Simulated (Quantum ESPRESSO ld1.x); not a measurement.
Rn LXIII, 24 electrons, occupied as [Ar] 3d6.

Method: scalar-relativistic Kohn-Sham, LDA (Slater exchange, Perdew-Wang correlation), spin-polarised, spherical densities, point nucleus; open shells are filled with parallel spins first; computed with ld1.x of Quantum ESPRESSO 7.5.

Energy parts (hartree):
part                      energy
total                 -19800.619
kinetic                23192.758
electron-nucleus      -45398.027
Hartree                 2650.742
exchange-correlation    -246.091

Orbitals (lengths in bohr, moments of r in powers of bohr; <r^-3> diverges for s and p1/2):
orbital  occ.  eigenvalue (hartree)  <1/r>  <r^-3>
1s up       1              -3781.27  109.4       -
1s down     1              -3781.24  109.4       -
2s up       1              -815.020  25.83       -
2s down     1              -814.198  25.85       -
2p up       3              -715.110  22.26   36160
2p down     3              -714.411  22.28   36220
3s up       1              -303.339  9.959       -
3s down     1              -302.389  9.940       -
3p up       3              -274.637  8.947    9436
3p down     3              -273.704  8.928    9392
3d up       5              -250.195  8.366    1127
3d down     1              -249.047  8.354    1124

The highest occupied level is 3d down at -6776.9 eV. Spin moment in Bohr magnetons: 4. Summed over all electrons, <r^2> = 0.4046 bohr^2, which gives a Langevin (diamagnetic) susceptibility term of -0.32 x 10^-6 cm^3/mol. The density falls to 0.001 e/bohr^3 at r = 0.53 bohr.

Timing: the calculation behind this took 0.63 s on one thread (processor not recorded).
